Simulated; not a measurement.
Input:
A basis named .json is the Basis Set Exchange file of that set.

Input:
```yaml
crystal:
  periodic: [false, false, false]
  atoms:
    - {symbol: C, position_ang: [-1.02295599, 0.16202151, -0.18222466]}
    - {symbol: S, position_ang: [0.50216921, -0.03524627, 0.06037744]}
    - {symbol: H, position_ang: [-1.89697145, -0.40818871, 0.12730887]}
basis:
  gaussian:
    orbitals: aug-cc-pV_Q+d_Z.json
magnetization: {spin_polarized: true, initial_magnetization: 1}
correlation: {method: ccsd_t, electrons: outside_noble_gas}
```

### Question
Which total energy does the run end on?

### Answer
-436.31065 Eh (CCSD(T)/aug-cc-pV(Q+d)Z). The basis has 215 functions.

It need not be the lowest isomer of its formula.

The determinant is spin-contaminated: <S^2> is 1.00 against 0.75 for a pure state.
